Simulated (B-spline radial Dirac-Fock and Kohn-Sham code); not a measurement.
The computed values come from a B-spline atomic structure program: multi-electron Dirac-Fock with separately optimised hole states, Breit and Lamb-shift corrections added in first order. Free atoms and ions in their tabulated ground configurations, energies from the vacuum level.

**Question.** Order these levels by binding energy, lowest first.
A. Eu³⁺ 4d3/2
B. Ra 5p3/2
C. Cs⁶⁺ 4p1/2
D. Zn⁵⁺ 3s
E. Kr⁵⁺ 3d3/2
F. I³⁺ 4p1/2

**Answer.** B (168.0 eV), E (171.1 eV), A (183.3 eV), F (187.5 eV), D (246.1 eV), C (266.3 eV).
